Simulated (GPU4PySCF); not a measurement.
Cr(Bz)2 (C12H12Cr), SMILES [Cr].c1ccccc1.c1ccccc1 (of its parts, which are bonded in the computed structure), neutral, multiplicity 1.

Geometry: r2SCAN-D4/def2-TZVP. The spin state was assumed, not searched. The isomer is the one that the SMILES or the coordinates give; other isomers of the formula were not compared.

Level of theory: PBE/def2-TZVPD (GPU4PySCF).

The total energy is -1508.35741 hartree and the point group is D6h. The highest occupied level comes out as -3.04 eV and the lowest empty level is -1.03 eV. The orbital gap comes out as 2.01 eV and the dipole moment is 0.00 D. The quadrupole, principal values (traceless, Buckingham form, about the centre of nuclear charge) comes out as -14.47, 7.24, 7.24 D·Å. The mean static polarisability is 166.2 bohr³ (24.63 Å³). The polarisability, principal values comes out as 157.1, 157.1, 184.5 bohr³.
